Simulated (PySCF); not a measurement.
Identify the unknown among the candidates.

All candidates are C5H8OS.

| technique | computed result |
| --- | --- |
| 13C NMR | chemical shifts (computed TMS as zero) by class: 133.3 (1 C), 123.8 (1 C), 97.7 (1 C), 57.8 (1 C), 48.1 (1 C) ppm [GIAO PBE0/pcSseg-1] |
| UV, strongest line | among the 6 lowest singlet transitions: S2 at 5.52 eV (225 nm, f = 0.127) [TDDFT PBE0/def2-SVPD] |
| 1H NMR | chemical shifts (computed TMS as zero) by class: 6.06 (1 H), 5.50 (1 H), 5.44 (1 H), 3.45 (3 H), 3.22 (1 H), 3.10 (1 H) ppm [GIAO PBE0/pcSseg-1] |
| Rotational structure | rotational constants A, B, C: 3.907, 1.899, 1.419 GHz [GFN2-xTB] |
| Triplet | lowest triplet excitation (Tamm–Dancoff): 3.74 eV [TDA PBE0/def2-SVPD] |
| Polarisability | 82.2 au [PBE0/def2-SVPD] |

The electronic properties come from PySCF, for the isolated species, density fitting. Levels stand in brackets. The structure is a single GFN2-xTB conformer in the gas phase; no vibrational or solvent corrections. NMR values are class means; diastereotopic atoms form classes of their own.

Question: Which candidate is it?
A. `C=C/C=C\[S@@](C)=O`
B. `CO[C@H]1CC=CS1`
C. `C[C@H]1SCCC1=O`
D. `C=CCOC(C)=S`
E. `O=C1CCSCC1`

Answer: B. It is `CO[C@H]1CC=CS1`. Numbering: `[CH3:1][O:2][C@H:3]1[CH2:4][CH:5]=[CH:6][S:7]1`. Its formula, C5H8OS, gives 2 degrees of unsaturation: 1 ring and 1 π bond in the structure found. 5 carbons fall into 5 classes; from least to most shielded: alkene CH carbon [C6] (133.3 ppm), alkene CH carbon [C5] (123.8 ppm), ring sp3 carbon bound to oxygen [C3] (97.7 ppm), methoxy carbon [C1] (57.8 ppm), allylic carbon [C4] (48.1 ppm). Hydrogen classes from least to most shielded: 1 H on an alkene CH carbon, C6 (6.06 ppm), 1 H on an alkene CH carbon, C5 (5.50 ppm), 1 H on an sp3 carbon bound to oxygen, C3 (5.44 ppm), 3 H on a methoxy carbon, C1 (3.45 ppm, a mean of values up to 0.8 ppm apart in this geometry), 1 H on an allylic carbon, C4 (3.22 ppm), 1 H on an allylic carbon, C4 (3.10 ppm). The optimised geometry has point group C1 and is an asymmetric top.

The others, at the same levels:
- `O=C1CCSCC1` fails: it has 3 carbon classes against 5; its computed 13C shifts are 212.4 (1 C), 48.9 (2 C), 39.7 (2 C) ppm, 1H shifts are 2.90 (4 H), 2.55 (4 H) ppm and static isotropic polarisability is 78.9 au (against 82.2 au).
- `C=C/C=C\[S@@](C)=O` fails: its computed 13C shifts are 162.1 (1 C), 140.1 (1 C), 139.3 (1 C), 129.5 (1 C), 49.3 (1 C) ppm, 1H shifts are 6.70 (1 H), 6.63 (1 H), 6.55 (1 H), 5.60 (1 H), 5.60 (1 H), 2.35 (3 H) ppm and rotational constant A is 4.997 GHz (against 3.907 GHz).
- `C=CCOC(C)=S` fails: its computed 13C shifts are 229.1 (1 C), 142.7 (1 C), 124.6 (1 C), 79.2 (1 C), 35.9 (1 C) ppm, 1H shifts are 6.51 (1 H), 5.69 (1 H), 5.60 (1 H), 4.97 (2 H), 2.79 (3 H) ppm and lowest triplet excitation (Tamm–Dancoff) is 3.02 eV (against 3.74 eV).
- `C[C@H]1SCCC1=O` fails: its computed 13C shifts are 221.6 (1 C), 50.5 (1 C), 43.4 (1 C), 29.9 (1 C), 23.2 (1 C) ppm, 1H shifts are 3.26 (1 H), 3.20 (1 H), 2.74 (1 H), 2.57 (1 H), 2.50 (1 H), 1.42 (3 H) ppm and rotational constant A is 3.074 GHz (against 3.907 GHz).

Each candidate is one conformer, not necessarily the lowest. Dipoles, sizes and rotational constants follow the conformer. The torsions of the flexible species, by atom-mapped SMILES:
- `[CH3:1][O:2][C@H:3]1[CH2:4][CH:5]=[CH:6][S:7]1`: C1–O2–C3–C4 173°
- `[CH2:1]=[CH:2]/[CH:3]=[CH:4]\[S@@:5]([CH3:6])=[O:7]`: C1–C2–C3–C4 -176°, C3–C4–S5–C6 89°
- `[CH2:1]=[CH:2][CH2:3][O:4][C:5]([CH3:6])=[S:7]`: C1–C2–C3–O4 136°, C2–C3–O4–C5 177°, C3–O4–C5–C6 180°

The conformers of `O=C1CCSCC1` and `C[C@H]1SCCC1=O` aren't listed.

Timing: 10 timed runs behind this (inputs of 15 atoms) took 20 to 59 s of wall time each (median 34 s), on one thread of Arm Neoverse N1 or Arm Neoverse V2 (where recorded). Among them: PBE0/pcSseg-1 NMR shielding (5 runs), 20 to 39 s each; TDDFT PBE0/def2-SVPD (3 runs), 29 to 35 s each. Each time covers all that its run computed. Some hosts were shared with other jobs, which can slow a run.
